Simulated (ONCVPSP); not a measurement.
# protactinium (Pa): ONCV pseudisation with PBE, fully relativistic reference atom.

ONCVPSP 4.0.1 input, shortened (lines: element, Z, core and valence counts, functional; n l f; lmax; l rc ep ncon nbas qcut; lloc lpopt rc5 dvloc0; l nproj debl; icmod fcfact rcfact), PBE, fully relativistic:

```
  Pa 91.00   13    5        4      upf
    1    0    2.00
    2    0    2.00
    2    1    6.00
    3    0    2.00
    3    1    6.00
    3    2   10.00
    4    0    2.00
    4    1    6.00
    4    2   10.00
    4    3   14.00
    5    0    2.00
    5    1    6.00
    5    2   10.00
    5    3    2.00
    6    0    2.00
    6    1    6.00
    6    2    1.00
    7    0    2.00
    3
    0    2.45    0.00    4    9    4.50
    1    2.85    0.00    5   10    5.20
    2    3.05    0.00    5    9    3.50
    3    2.00    0.00    4    9    9.80
    4    5    1.70    3.00
    0    2    2.30
    1    2    2.40
    2    2    0.60
    3    2    0.40
    0    0.00    0.00
```

Open shells are filled in proportion to 2j + 1.

All-electron outer shells of the reference configuration (PBE, scalar-relativistic, ld1.x):

| shell | level (eV) | outermost node (bohr) | outermost maximum (bohr) |
| --- | --- | --- | --- |
| 5d | -93.11 | 0.43 | 0.82 |
| 6s | -45.67 | 0.80 | 1.39 |
| 6p | -22.40 | 0.91 | 1.65 |
| 7s | -4.16 | 1.79 | 3.54 |
| 6d | -2.37 | 1.10 | 2.46 |
| 5f | -2.35 | 0.45 | 1.11 |

Calculated quality:

```
Cutoffs needed      : 33 Ha and 37 Ha (the cutoffs (Ha) at which the residual kinetic energy of the hardest occupied pseudo-wave falls to 1 and 0.1 mHa per electron)
Ghost test          : no bound ghost flagged; GHOST(+) flagged for s at 71.2 eV
Configuration tests : 1 of 4 tests not solved or not reliable
```

Generation and tests took about 8.2 s on one core of a shared server CPU.
